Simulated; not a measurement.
Nb(CH2)Cl3 (CH2Cl3Nb). Total charge 0; singlet. Geometry PBE-D4/def2-SVP; atoms count from 1.

```xyz
7

Nb   -0.6426    0.0612   -0.3118
C     0.9791   -0.1752    0.6533
H     1.6078   -1.0827    0.5485
H     1.4007    0.6146    1.3079
Cl   -1.8956    1.5685    0.8658
Cl   -1.4524   -2.0293   -0.7608
Cl    0.0031    1.0429   -2.3028
```

In the def2 sets Nb takes a core potential; there is no spin–orbit coupling. The restricted singlet is unstable towards broken spin symmetry in Hartree–Fock (as tested in another run); at PBE0-D4/def2-TZVP this wasn't settled.

(1) Estimate the Mulliken populations from the PBE0/def2-TZVP orbitals of the program.

(2) And the Mayer bond orders between bonded heavy atoms (over 0.3)?

Results:

(1) 
| atom | charge (e) | d electrons |
| --- | --- | --- |
| Nb1 | 1.20 | 3.06 |
| C2 | -0.50 | – |
| H3 | 0.18 | – |
| H4 | 0.18 | – |
| Cl5 | -0.35 | – |
| Cl6 | -0.35 | – |
| Cl7 | -0.36 | – |
Mulliken values and Mayer orders depend strongly on the basis.

(2) Nb1–C2 1.93 (1.90 Å); Nb1–Cl5 1.11 (2.29 Å); Nb1–Cl6 1.11 (2.29 Å); Nb1–Cl7 1.07 (2.31 Å).
